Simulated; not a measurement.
Species: Bh II. Configuration: [Rn] 5f14 6d4 7s2.

Method: scalar-relativistic Kohn-Sham, BLYP, spin-polarised, spherical densities, point nucleus; open shells are filled with parallel spins first (spin-orbit coupling, left out, can overturn this in heavy ions); computed with a radial shooting solver on a logarithmic mesh with Libxc functionals.

Energy parts (hartree):
total: -41570.5384
kinetic: 53660.1973
electron-nucleus: -109574.0992
Hartree: 14971.1003
exchange-correlation: -627.7368

Orbitals (lengths in bohr, moments of r in powers of bohr; <r^-3> diverges for s and p1/2):
orbital  occ.  eigenvalue (hartree)  <r^-3>      <r^2>       <r^4>
1s up       1             -6277.412       -  0.0001632   8.162e-08
1s down     1             -6277.412       -  0.0001632   8.162e-08
2s up       1             -1250.128       -   0.002391  0.00001027
2s down     1             -1250.124       -   0.002391  0.00001027
2p up       3             -963.4866   93490   0.002397  0.00001161
2p down     3             -963.4833   93490   0.002397  0.00001161
3s up       1             -330.5850       -    0.01549   0.0003641
3s down     1             -330.5838       -    0.01549   0.0003641
3p up       3             -253.6941   24130    0.01808   0.0005120
3p down     3             -253.6929   24130    0.01808   0.0005120
3d up       5             -203.4720    2257    0.01533   0.0004076
3d down     5             -203.4696    2257    0.01533   0.0004076
4s up       1             -91.96962       -    0.06955    0.006891
4s down     1             -91.96669       -    0.06955    0.006891
4p up       3             -67.09771    6853    0.08633     0.01077
4p down     3             -67.09510    6853    0.08633     0.01077
4d up       5             -47.96480   600.3    0.09310     0.01312
4d down     5             -47.96168   600.3    0.09309     0.01312
4f up       7             -29.51869   140.3    0.08549     0.01240
4f down     7             -29.51574   140.3    0.08549     0.01240
5s up       1             -22.81930       -     0.2740      0.1043
5s down     1             -22.81213       -     0.2740      0.1043
5p up       3             -14.68070    1880     0.3641      0.1872
5p down     3             -14.67445    1880     0.3641      0.1872
5d up       5              -7.88646   142.1     0.4779      0.3383
5d down     5              -7.88031   142.2     0.4774      0.3372
5f up       7              -1.66844   21.44     0.8191       1.222
5f down     7              -1.65273   21.63     0.8072       1.175
6s up       1              -3.96435       -      1.231       2.151
6s down     1              -3.93310       -      1.219       2.106
6p up       3              -1.96568   321.2      1.989       5.850
6p down     3              -1.90643   329.1      1.964       5.721
6d up       4              -0.49886   11.87      4.816       40.25
6d down     0              -0.42634   11.57      5.146       48.29
7s up       1              -0.57027       -      7.912       93.42
7s down     1              -0.51423       -      8.483       109.2

The highest occupied level is 6d up at -13.575 eV. Spin moment in Bohr magnetons: 4.

Run time: the run behind this took 0.43 s of wall time on one thread (processor not recorded).
